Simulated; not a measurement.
Reaction (substitution at a C–B bond): `CBCBO` + HCl → `OBCCl` + `BC`

Calculated with an electronic-structure code (gas phase, PBE0-D4/def2-TZVP geometries, no zero-point term in ΔE). CCSD(T)/CBS is the MP2 limit (def2-TZVPP, def2-QZVPP) plus CCSD(T) − MP2 in def2-TZVPP, frozen cores. This one scheme is used for every species. DFT in def2-TZVPP. One conformer a species, not always the lowest.

Question: Is it downhill or uphill in electronic energy at CCSD(T)/CBS, and by how much? (An estimate is asked.)

Answer: Computed: Uphill: ΔE = +77.8 kJ/mol.

Question: What do these levels give: PBE0-D4, ωB97M-V, PBE, r2SCAN, PBE0, CCSD/CBS(def2)? (Best estimate.)

Answer: Computed: PBE0-D4 79.0, ωB97M-V 76.8, PBE 76.0, r2SCAN 78.6, PBE0 77.3, CCSD/CBS(def2) 77.6 kJ/mol.

Largest T1 diagnostic among the species: 0.012.

In def2-TZVPP, CCSD(T) changes the Hartree–Fock value by +14.1 kJ/mol (the triples alone add +0.2 kJ/mol) and MP2 changes it by +16.1 kJ/mol.

Wall-clock times of runs on species here: PBE0-D4/def2-TZVP vibrational analysis (3 runs), 1.5 to 95 s each. They ran on 2 threads of Arm Neoverse V2 (where recorded). Some shared hosts; development build.
